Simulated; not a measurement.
All-electron atom: Mt I in [Rn] 5f14 6d7 7s2 (a chosen configuration; the ground configuration is not known).

All-electron calculation, scalar-relativistic Kohn-Sham, PBE, spin-polarised, spherical densities, finite nucleus; open shells are filled with parallel spins first (spin-orbit coupling, left out, can overturn this in heavy ions); Fermi nuclear charge, rms radius 6.02 fm (estimated from 0.836 A^(1/3) + 0.57 fm). Program: a radial shooting solver on a logarithmic mesh with Libxc functionals.

Energy parts (eV):
| part | energy |
|---|---|
| total | -1186127.23 |
| kinetic | 1534120.47 |
| electron-nucleus | -3129160.17 |
| Hartree | 426537.65 |
| exchange-correlation | -17625.19 |

Orbitals (lengths in bohr, moments of r in powers of bohr):
\begin{tabular}{lrrr}
orbital & occ. & eigenvalue (eV) & <r^4> \\ \hline
1s up & 1 & -178470.1 & 7.405e-08 \\
1s down & 1 & -178470.1 & 7.405e-08 \\
2s up & 1 & -35843.04 & 9.188e-06 \\
2s down & 1 & -35842.96 & 9.188e-06 \\
2p up & 3 & -27454.28 & 0.00001057 \\
2p down & 3 & -27454.20 & 0.00001057 \\
3s up & 1 & -9527.272 & 0.0003257 \\
3s down & 1 & -9527.242 & 0.0003257 \\
3p up & 3 & -7279.387 & 0.0004640 \\
3p down & 3 & -7279.356 & 0.0004640 \\
3d up & 5 & -5832.093 & 0.0003716 \\
3d down & 5 & -5832.035 & 0.0003716 \\
4s up & 1 & -2673.029 & 0.006119 \\
4s down & 1 & -2672.961 & 0.006118 \\
4p up & 3 & -1944.712 & 0.009642 \\
4p down & 3 & -1944.652 & 0.009641 \\
4d up & 5 & -1393.514 & 0.01174 \\
4d down & 5 & -1393.442 & 0.01174 \\
4f up & 7 & -869.9612 & 0.01092 \\
4f down & 7 & -869.8919 & 0.01092 \\
5s up & 1 & -668.9589 & 0.09096 \\
5s down & 1 & -668.7923 & 0.09098 \\
5p up & 3 & -428.8732 & 0.1633 \\
5p down & 3 & -428.7303 & 0.1633 \\
5d up & 5 & -231.2079 & 0.2887 \\
5d down & 5 & -231.0706 & 0.2880 \\
5f up & 7 & -50.0503 & 0.8763 \\
5f down & 7 & -49.7411 & 0.8560 \\
6s up & 1 & -112.2171 & 1.761 \\
6s down & 1 & -111.5465 & 1.735 \\
6p up & 3 & -51.1350 & 4.711 \\
6p down & 3 & -49.8435 & 4.631 \\
6d up & 5 & -6.5763 & 39.45 \\
6d down & 2 & -4.9815 & 48.53 \\
7s up & 1 & -8.6063 & 101.6 \\
7s down & 1 & -7.3953 & 120.0 \\
\end{tabular}

The highest occupied level is 6d down at -4.981 eV. The density falls to 0.001 e/bohr^3 at r = 4.54 bohr.

Run time: the run behind this needed 0.38 s of wall time on one thread of Arm Neoverse V2. The host was shared with other jobs, which can slow a run.
